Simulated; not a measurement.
Reaction (formal exchange of groups at a C–C bond): `CCB(C)O` + `[AlH2][SiH2]Cl` → `[CH3][AlH][SiH2]Cl` + `CB(C)O`

Calculated with an electronic-structure code (gas phase, PBE0-D4/def2-TZVP geometries, no zero-point term in ΔE). CCSD(T)/CBS adds triple-zeta CCSD(T) − MP2 to the extrapolated MP2 energy (def2 sets, frozen cores). Functionals use def2-TZVPP. HSE06 is defined as in plane-wave codes. Each species was taken in one conformer, which may not be the lowest.

`CCB(C)O`:

Z-matrix (Å, degrees):
```
C
C 1 1.523
H 1 1.095 2 111.6
H 1 1.095 2 111.7 3 -120.5
H 1 1.092 2 112.2 3 119.9
B 2 1.580 1 116.7 3 60.3
H 2 1.099 1 110.0 3 -177.3
H 2 1.098 1 110.3 3 -63.3
O 6 1.363 2 121.0 1 3.8
C 6 1.569 2 122.0 1 -175.3
H 9 0.962 6 112.7 2 -1.0
H 10 1.097 6 109.0 2 78.9
H 10 1.093 6 112.5 2 -38.3
H 10 1.092 6 112.7 2 -162.2
```

`[AlH2][SiH2]Cl`:

Z-matrix (Å, degrees):
```
Si
Cl 1 2.088
Al 1 2.457 2 101.6
H 1 1.488 2 106.6 3 -122.7
H 1 1.488 2 106.6 3 122.7
H 3 1.586 1 119.6 2 87.5
H 3 1.586 1 119.7 2 -88.0
```

`[CH3][AlH][SiH2]Cl`:

Z-matrix (Å, degrees):
```
C
Al 1 1.947
H 1 1.092 2 112.7
H 1 1.096 2 110.4 3 -121.0
H 1 1.095 2 110.7 3 121.5
Si 2 2.466 1 120.3 3 2.3
H 2 1.592 1 121.4 3 -177.9
Cl 6 2.081 2 109.2 1 -1.0
H 6 1.491 2 114.0 1 -119.9
H 6 1.491 2 113.9 1 117.8
```

`CB(C)O`:

Cartesian coordinates in Å:
```
C 0.306 -1.358 0.539
B -0.342 0.028 0.193
C 0.357 1.059 -0.773
O -1.545 0.308 0.770
H -0.188 -1.862 1.371
H 0.242 -2.018 -0.335
H 1.373 -1.265 0.762
H -0.279 1.894 -1.085
H 1.234 1.486 -0.271
H 0.741 0.570 -1.673
H -1.900 1.159 0.501
```

**Question.** Is it downhill or uphill in electronic energy at CCSD(T)/CBS, and by how much? (An estimate is asked.)

**Answer.** Computed: Downhill: ΔE = -55.4 kJ/mol.

**Question.** What do these levels give: PBE0-D4, HSE06-D4, PBE, r2SCAN, SCS-MP2/def2-TZVPP, CCSD(T)/def2-TZVPP? (Best estimate.)

**Answer.** Computed: PBE0-D4 -56.3, HSE06-D4 -56.6, PBE -59.2, r2SCAN -60.7, SCS-MP2/def2-TZVPP -53.0, CCSD(T)/def2-TZVPP -53.8 kJ/mol.

**Question.** What do rigid-rotor, harmonic-oscillator terms from PBE0-D4/def2-TZVP frequencies (298.15 K, 1 bar) make of the CCSD(T)/CBS value? (Best estimate.)

**Answer.** Computed: ΔZPE = +0.1 kJ/mol, ΔH = -53.2 kJ/mol, ΔS = 26 J/(mol·K), ΔG = -60.8 kJ/mol. Modes under 50 cm⁻¹ make the entropy rough.

Largest T1 diagnostic among the species: 0.011.

At CCSD(T), def2-SVP lies +12.5 kJ/mol from the extrapolated value and def2-TZVPP +1.6 kJ/mol. Leaving LDA and LC-ωPBE aside and taking each functional with its dispersion term where it has one, the values, not all of them listed here, spread over 8.4 kJ/mol, from r2SCAN-D4 to B97M-V. LDA lies +5.4 kJ/mol from PBE without D4. In def2-TZVPP, CCSD(T) changes the Hartree–Fock value by −4.3 kJ/mol (the triples alone add −0.6 kJ/mol) and MP2 changes it by −7.1 kJ/mol.

Wall times of runs on species here (7 to 14 atoms): PBE0-D4/def2-TZVPP single point (4 runs), 2.6 to 9.6 s each on 2 to 4 threads; r2SCAN-D4/def2-TZVPP single point (4 runs), 4.2 to 12 s each on 2 to 4 threads; LC-wPBE/def2-TZVPP single point (2 runs), 2.3 to 8 s each on 2 threads; B97M-V/def2-TZVPP single point (4 runs), 8.5 to 20 s each on 2 to 4 threads; PBE0-D4/def2-TZVP relaxation (4 runs), 35 s to 7.7 min each on 2 to 4 threads; PBE0-D4/def2-TZVP vibrational analysis (4 runs), 69 s to 5.8 min each on 2 to 4 threads. They ran on various AMD EPYC and Arm Neoverse processors (where recorded). Some hosts were shared, and the program was a development build.
